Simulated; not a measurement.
Results of a calculation; reference values are marked as such.
Neutral thallium, 81 electrons, occupied as [Hg] 6p1 (the NIST ground configuration). Level of theory: scalar-relativistic Kohn-Sham, PBE, spin-polarised, spherical densities, point nucleus; open shells are filled with parallel spins first (spin-orbit coupling, left out, can overturn this in heavy ions) (a radial shooting solver on a logarithmic mesh with Libxc functionals).

Normalised radial functions P(r) = r R(r), r in bohr:

| r | 5d down | 6s up | 6s down |
|---|---|---|---|
| 0.0008552 | 0.0000 | 0.0261 | 0.0265 |
| 0.0009955 | 0.0000 | 0.0291 | 0.0296 |
| 0.001168 | 0.0000 | 0.0326 | 0.0331 |
| 0.001371 | 0.0000 | 0.0363 | 0.0369 |
| 0.001609 | 0.0000 | 0.0404 | 0.0410 |
| 0.001873 | 0.0001 | 0.0445 | 0.0451 |
| 0.002198 | 0.0001 | 0.0490 | 0.0497 |
| 0.002579 | 0.0001 | 0.0536 | 0.0544 |
| 0.003027 | 0.0002 | 0.0582 | 0.0591 |
| 0.003524 | 0.0003 | 0.0624 | 0.0634 |
| 0.004135 | 0.0004 | 0.0665 | 0.0675 |
| 0.004853 | 0.0007 | 0.0699 | 0.0709 |
| 0.005695 | 0.0010 | 0.0721 | 0.0732 |
| 0.00663 | 0.0015 | 0.0729 | 0.0740 |
| 0.00778 | 0.0023 | 0.0716 | 0.0727 |
| 0.00913 | 0.0035 | 0.0677 | 0.0687 |
| 0.01071 | 0.0054 | 0.0604 | 0.0614 |
| 0.01247 | 0.0079 | 0.0499 | 0.0507 |
| 0.01464 | 0.0118 | 0.0346 | 0.0352 |
| 0.01718 | 0.0175 | 0.0149 | 0.0151 |
| 0.02016 | 0.0257 | -0.0090 | -0.0091 |
| 0.02365 | 0.0372 | -0.0357 | -0.0363 |
| 0.02754 | 0.0521 | -0.0619 | -0.0628 |
| 0.03232 | 0.0731 | -0.0870 | -0.0884 |
| 0.03792 | 0.1005 | -0.1055 | -0.1071 |
| 0.0445 | 0.1348 | -0.1122 | -0.1139 |
| 0.05181 | 0.1733 | -0.1032 | -0.1048 |
| 0.0608 | 0.2180 | -0.0745 | -0.0757 |
| 0.07135 | 0.2625 | -0.0265 | -0.0269 |
| 0.08372 | 0.2992 | 0.0353 | 0.0358 |
| 0.09747 | 0.3172 | 0.0957 | 0.0971 |
| 0.1144 | 0.3066 | 0.1443 | 0.1465 |
| 0.1342 | 0.2540 | 0.1589 | 0.1614 |
| 0.1575 | 0.1529 | 0.1257 | 0.1276 |
| 0.1834 | 0.0154 | 0.0491 | 0.0498 |
| 0.2152 | -0.1556 | -0.0615 | -0.0625 |
| 0.2525 | -0.3209 | -0.1673 | -0.1699 |
| 0.2963 | -0.4380 | -0.2248 | -0.2282 |
| 0.345 | -0.4672 | -0.2037 | -0.2068 |
| 0.4049 | -0.3876 | -0.0962 | -0.0976 |
| 0.4751 | -0.1963 | 0.0697 | 0.0709 |
| 0.5575 | 0.0768 | 0.2363 | 0.2400 |
| 0.6543 | 0.3799 | 0.3388 | 0.3439 |
| 0.7617 | 0.6425 | 0.3341 | 0.3388 |
| 0.8939 | 0.8439 | 0.2110 | 0.2135 |
| 1.049 | 0.9396 | -0.0053 | -0.0064 |
| 1.231 | 0.9285 | -0.2589 | -0.2640 |
| 1.433 | 0.8393 | -0.4788 | -0.4867 |
| 1.682 | 0.6951 | -0.6440 | -0.6524 |
| 1.973 | 0.5326 | -0.7192 | -0.7254 |
| 2.316 | 0.3781 | -0.7058 | -0.7074 |
| 2.696 | 0.2539 | -0.6279 | -0.6247 |
| 3.164 | 0.1539 | -0.5039 | -0.4976 |
| 3.713 | 0.0851 | -0.3659 | -0.3597 |
| 4.357 | 0.0424 | -0.2392 | -0.2348 |
| 5.072 | 0.0195 | -0.1437 | -0.1407 |
| 5.952 | 0.0075 | -0.0745 | -0.0722 |
| 6.985 | 0.0024 | -0.0336 | -0.0320 |
| 8.197 | 0.0006 | -0.0129 | -0.0120 |
| 9.543 | 0.0001 | -0.0044 | -0.0040 |
| 11.2 | 0.0000 | -0.0011 | -0.0010 |
| 13.14 | 0.0000 | -0.0002 | -0.0002 |

5d down: eigenvalue -15.388 eV, 2 radial nodes at r = 0.186, 0.535 bohr, <r> = 1.39 bohr, 90 % of the charge inside 2.13 bohr. 6s up: eigenvalue -9.741 eV, 5 radial nodes at r = 0.0190, 0.0766, 0.197, 0.446, 1.05 bohr, <r> = 2.49 bohr, 90 % of the charge inside 3.70 bohr. 6s down: eigenvalue -9.250 eV, 5 radial nodes at r = 0.0190, 0.0766, 0.197, 0.446, 1.04 bohr, <r> = 2.47 bohr, 90 % of the charge inside 3.67 bohr.

The calculation behind this took 0.34 s of wall time on one thread of Arm Neoverse V2. The host was shared with other jobs.
